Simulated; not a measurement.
Reactions of CH5FOSSi, SMILES `OC(S)[SiH2]F`.

Gas-phase electronic energies from the program, PBE0-D4/def2-TZVP geometries. CCSD(T)/CBS is the MP2 limit (def2-TZVPP, def2-QZVPP) plus CCSD(T) − MP2 in def2-TZVPP, frozen cores. This one scheme is used for every species. Functionals use def2-TZVPP. One conformer a species, not always the lowest.

```json
{"reaction": "`OC(S)[SiH2]F` + `BO` → `BO[SiH2]F` + `OCS`", "CCSD(T)/CBS(def2) (kJ/mol)": "-100"}
{"reaction": "`OC(S)[SiH2]F` + `[SiH3]P` → `F[SiH2]P[SiH3]` + `OCS`", "CCSD(T)/CBS(def2) (kJ/mol)": "?"}
{"reaction": "`OC(S)[SiH2]F` + `F[SiH](F)S` → `F[SiH2]S[SiH](F)F` + `OCS`", "CCSD(T)/CBS(def2) (kJ/mol)": "-66"}
{"reaction": "`OC(S)[SiH2]F` + `C=N` → `C=N[SiH2]F` + `OCS`", "CCSD(T)/CBS(def2) (kJ/mol)": "-49"}
{"reaction": "`OC(S)[SiH2]F` + `CO[SiH](F)S` → `CO[SiH](F)S[SiH2]F` + `OCS`", "CCSD(T)/CBS(def2) (kJ/mol)": "-70"}
```

(1) Fill in the missing values. (Best estimate.)

Largest T1 diagnostic: 0.014, for `BO`.

Answers

(1) Computed: `OC(S)[SiH2]F` + `[SiH3]P` → `F[SiH2]P[SiH3]` + `OCS`: -23.4 kJ/mol.

Wall-clock times of runs on species here: PBE0-D4/def2-TZVP vibrational analysis (10 runs), 11 s to 3.6 min each. They ran on 2 to 4 threads of various Arm Neoverse and Intel Xeon processors (where recorded). Some shared hosts; development build.
